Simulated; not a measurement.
Trial structure: HfCl3 (intended: SMILES [Cl][Hf]([Cl])[Cl]), every atom displaced at random, sigma 0.20 A.

```xyz
4

Hf    -0.1024     0.3548    -0.3247
Cl     2.2871    -0.4946    -0.2712
Cl    -0.8941    -1.1772     1.6507
Cl    -1.2906     1.3171    -1.0548
```
Charge 0, spin multiplicity 2.

The numbers are results of PBE0/def2-TZVP with def2 ECPs, unrestricted, not measurements.

After 6 energy evaluations the energy has fallen by 916.5 kJ/mol and the intended bonds are there. The end point (D3h): minimum.

Final geometry:
Distances (Å): Hf1–Cl2 2.325, Hf1–Cl3 2.325, Hf1–Cl4 2.325; angles (°): Cl2–Hf1–Cl3 120.0, Cl2–Hf1–Cl4 120.0, Cl3–Hf1–Cl4 120.0.

At the end point <S²> = 0.75. Spin–orbit coupling is left out, which matters for heavy atoms. The multiplicity was held at 2; other spin states were not compared, and one may lie lower. Bonds are judged by distance (1.2 times the sum of covalent radii, 1.32 for bridging hydrogen, 1.5 where pieces are held stiffly; atoms across a flat four-ring of two O, N, S or halogen bridges, and doubly bridged s-block atoms, are not joined).
